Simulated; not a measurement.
Values are calculated unless marked as measured or tabulated.
Ionisation ladder of lawrencium, from Lr66+ to Lr87+. Each ion is in the ground configuration listed by NIST, and IE = E(next ion) - E(this ion). Level of theory: Dirac Kohn-Sham, BLYP, spin-unpolarised, spherical densities, finite nucleus; open shells fill j = l - 1/2 first; Fermi nuclear charge, rms radius 5.95 fm (estimated from 0.836 A^(1/3) + 0.57 fm) (a radial shooting solver on a logarithmic mesh with Libxc functionals).

species,configuration,E (hartree),"IE, Delta-SCF (eV)","IE, NIST (eV)",kind,error (eV)
Lr66+,[Kr] 4d1,-33952.3717,4638.9,4630,theory,+8.9
Lr67+,[Kr],-33781.8946,4996.4,4990,theory,+6.4
Lr68+,[Ar] 3d10 4s2 4p5,-33598.2819,5083.3,5070,theory,+13.3
Lr69+,[Ar] 3d10 4s2 4p4,-33411.4731,5170.5,5160,theory,+10.5
Lr70+,[Ar] 3d10 4s2 4p3,-33221.4622,5257.7,5250,theory,+7.7
Lr71+,[Ar] 3d10 4s2 4p2,-33028.2462,5949.6,5920,theory,+29.6
Lr72+,[Ar] 3d10 4s2 4p1,-32809.6008,6047.9,6030,theory,+17.9
Lr73+,[Ar] 3d10 4s2,-32587.3453,6319.3,6290,theory,+29.3
Lr74+,[Ar] 3d10 4s1,-32355.1156,6414.1,6390,theory,+24.1
Lr75+,[Ar] 3d10,-32119.4005,9928.4,9920,theory,+8.4
Lr76+,[Ar] 3d9,-31754.5398,10125.7,10110,theory,+15.7
Lr77+,[Ar] 3d8,-31382.4287,10324.4,10310,theory,+14.4
Lr78+,[Ar] 3d7,-31003.0148,10524.5,10520,theory,+4.5
Lr79+,[Ar] 3d6,-30616.2468,10726.0,10720,theory,+6.0
Lr80+,[Ar] 3d5,-30222.0740,10928.8,10920,theory,+8.8
Lr81+,[Ar] 3d4,-29820.4471,11492.0,11470,theory,+22.0
Lr82+,[Ar] 3d3,-29398.1250,11706.9,11680,theory,+26.9
Lr83+,[Ar] 3d2,-28967.9053,11923.2,11910,theory,+13.2
Lr84+,[Ar] 3d1,-28529.7373,12140.8,12120,theory,+20.8
Lr85+,[Ar],-28083.5728,12738.7,12710,theory,+28.7
Lr86+,[Ne] 3s2 3p5,-27615.4337,12923.6,12890,theory,+33.6
Lr87+,[Ne] 3s2 3p4,-27140.4989,13108.8,13090,theory,+18.8

Reference values: NIST Atomic Spectra Database (exp. = measured, semi-emp. = semi-empirical, theory = theoretical value adopted there). The ionisation energy per charge of the ion left behind rises most, in proportion, at Lr75+ ([Ar] 3d10), from 85.522 to 130.64 eV. Spin polarisation and multiplet splitting are left out, so open shells lie too high by an amount that depends on their filling.

Beside tabulated values, note that spin-unpolarised runs miss the spin-polarisation part of the exchange energy of open shells.

Run times: 23 timed runs behind this needed 0.05 to 0.1 s of wall time each (median 0.07 s), on one thread (processor not recorded).
